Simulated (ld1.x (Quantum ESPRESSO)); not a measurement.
# Pa: RRKJ pseudisation with PBE, scalar-relativistic reference atom.

The input file (ld1.x (Quantum ESPRESSO) 7.5):

```
&input
   title='Pa', zed=91., rel=1, dft='PBE', iswitch=3,
   config='[Rn] 5f2 6d0 7s0 7p0',
   nld=4, rlderiv=4.50, eminld=-5.0, emaxld=5.0, deld=0.02
 /
 &inputp
   pseudotype=2, tm=.false., lloc=2,
   nlcc=.false.,
   file_pseudopw='Pa.UPF', file_wfcaegen='ae.wfc', file_wfcncgen='nc.wfc', file_beta='beta', file_chi='chi'
 /
4
7S  1  0   0.00   0.00  2.75  2.75  0.0
6P  2  1   6.00   0.00  1.70  1.70  0.0
5F  4  3   2.00   0.00  1.15  1.15  0.0
6D  3  2   0.00   0.00  4.15  4.15  0.0
 &test
   configts(1)='5f2 6p6 6d0 7s0 7p0'
 /
```

Command:

```bash
ld1.x < Pa.in > Pa.out
```

Resulting log (shortened: banner, matrices, multipoles, cross overlaps and the repeated all-electron block are left out):

```
[... start of the log left out ...]
     s(2S/2S) =  1.000000  <r> =   0.0582  <r2> =    0.0040  r(max) =   0.0492
     s(2P/2P) =  1.000000  <r> =   0.0541  <r2> =    0.0036  r(max) =   0.0419
     s(3S/3S) =  1.000000  <r> =   0.1502  <r2> =    0.0258  r(max) =   0.1390
     s(3P/3P) =  1.000000  <r> =   0.1543  <r2> =    0.0276  r(max) =   0.1407
     s(4S/4S) =  1.000000  <r> =   0.3258  <r2> =    0.1197  r(max) =   0.3093
     s(4P/4P) =  1.000000  <r> =   0.3506  <r2> =    0.1395  r(max) =   0.3293
     s(3D/3D) =  1.000000  <r> =   0.1403  <r2> =    0.0230  r(max) =   0.1152
     s(5S/5S) =  1.000000  <r> =   0.6818  <r2> =    0.5194  r(max) =   0.6467
     s(5P/5P) =  1.000000  <r> =   0.7680  <r2> =    0.6617  r(max) =   0.7147
     s(4D/4D) =  1.000000  <r> =   0.3642  <r2> =    0.1526  r(max) =   0.3334
     s(6S/6S) =  1.000000  <r> =   1.5021  <r2> =    2.5153  r(max) =   1.3863
     s(5D/5D) =  1.000000  <r> =   0.9067  <r2> =    0.9337  r(max) =   0.8201
     s(4F/4F) =  1.000000  <r> =   0.3622  <r2> =    0.1539  r(max) =   0.2906
     s(6P/6P) =  1.000000  <r> =   1.8236  <r2> =    3.7206  r(max) =   1.6514
     s(5F/5F) =  1.000000  <r> =   1.4872  <r2> =    2.6844  r(max) =   1.1070
     s(6D/6D) =  1.000000  <r> =   2.6000  <r2> =    7.6329  r(max) =   2.2572
     s(7S/7S) =  1.000000  <r> =   3.3380  <r2> =   12.3421  r(max) =   3.1241
     s(7P/7P) =  1.000000  <r> =   4.0683  <r2> =   18.3560  r(max) =   3.8158

     ------------------------ End of All-electron run ------------------------

     --------------------- Generating NC pseudopotential ---------------------

      Generating local pot.: lloc=2, matching radius rcloc =   4.1500
     Message from routine compute phi:
     negative determinant

      ld=   0.359581 f2ae -0.727446 faenor  0.260458
           0        1292        1291   100.90106612750247

 %%%%%%%%%%%%%%%%%%%%%%%%%%%%%%%%%%%%%%%%%%%%%%%%%%%%%%%%%%%%%%%%%%%%%%%%%%%%%%
     Error in routine compute_chi (1):
     n is too large
 %%%%%%%%%%%%%%%%%%%%%%%%%%%%%%%%%%%%%%%%%%%%%%%%%%%%%%%%%%%%%%%%%%%%%%%%%%%%%%

     stopping ...
```

The run stopped because the Bessel-function wave could not be built (negative determinant in compute_phi), and the routine for χ then failed on it.

The run took about 0.18 s on one core of a shared server CPU.
